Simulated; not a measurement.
Eu, configuration [Xe] 4f7 6s2. Method: Dirac Kohn-Sham, PBEsol, spin-unpolarised, spherical densities, finite nucleus; open shells fill j = l - 1/2 first; Fermi nuclear charge, rms radius 5.1115 fm; computed with a radial shooting solver on a logarithmic mesh with Libxc functionals.

Unscreened Slater integrals over Kohn-Sham orbitals (eV). Large and small components are both included. Empty in this configuration: 5d3/2.

integral,value
"F0(4f7/2,4f7/2)",26.282
"F2(4f7/2,4f7/2)",11.967
"F4(4f7/2,4f7/2)",7.4143
"F6(4f7/2,4f7/2)",5.3087
"F0(4f7/2,4f5/2)",26.533
"F2(4f7/2,4f5/2)",12.100
"F4(4f7/2,4f5/2)",7.5005
"G2(4f7/2,4f5/2)",12.077
"G4(4f7/2,4f5/2)",7.4866
"G6(4f7/2,4f5/2)",5.3615
"F0(4f7/2,6s1/2)",7.5196
"G3(4f7/2,6s1/2)",0.29507
"F0(4f7/2,5p3/2)",17.384
"F2(4f7/2,5p3/2)",6.1433
"G2(4f7/2,5p3/2)",3.5428
"G4(4f7/2,5p3/2)",2.6451
"F0(4f7/2,5d3/2)",10.402
"F2(4f7/2,5d3/2)",2.3397
"G3(4f7/2,5d3/2)",0.99238
"G5(4f7/2,5d3/2)",0.72187
"F0(4f5/2,4f5/2)",26.788
"F2(4f5/2,4f5/2)",12.238
"F4(4f5/2,4f5/2)",7.5895
"F0(4f5/2,6s1/2)",7.5297
"G3(4f5/2,6s1/2)",0.28102
"F0(4f5/2,5p3/2)",17.469
"F2(4f5/2,5p3/2)",6.1132
"G2(4f5/2,5p3/2)",3.4708
"G4(4f5/2,5p3/2)",2.6014
"F0(4f5/2,5d3/2)",10.427
"F2(4f5/2,5d3/2)",2.3028
"G1(4f5/2,5d3/2)",1.3453
"G3(4f5/2,5d3/2)",0.95597
"F0(6s1/2,6s1/2)",5.7788
"F0(6s1/2,5p3/2)",7.2573
"G1(6s1/2,5p3/2)",0.53037
"F0(6s1/2,5d3/2)",6.3827
"G2(6s1/2,5d3/2)",2.3202
"F0(5p3/2,5p3/2)",14.748
"F2(5p3/2,5p3/2)",7.8991
"F0(5p3/2,5d3/2)",9.7719
"F2(5p3/2,5d3/2)",4.0745
"G1(5p3/2,5d3/2)",4.5135
"G3(5p3/2,5d3/2)",2.7249
"F0(5d3/2,5d3/2)",7.6740
"F2(5d3/2,5d3/2)",3.6371

Time and hardware: the run behind this needed 0.23 s on one thread (processor not recorded).
